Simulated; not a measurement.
Input:

Input:
```yaml
crystal:
  periodic: [false, false, false]
  atoms:
    - {symbol: W, position_ang: [-0.00000000, -0.00000000, -0.20658329]}
    - {symbol: F, position_ang: [0.00000000, 0.00000000, 1.69857375]}
basis:
  gaussian:
    orbitals: def2-TZVPD
hamiltonian:
  xc: {name: r2SCAN}
total_charge: -1
magnetization: {spin_polarized: true, initial_magnetization: 4}
```

Question: Predict the final energy.

Answer: -166.93495 Eh (r2SCAN/def2-TZVPD). The basis has 83 functions.

This state (charge -1, quintet) is run at the relaxed geometry of the species with charge 0 and multiplicity 6.

The determinant is spin-contaminated: <S^2> is 6.18 against 6.00 for a pure state.
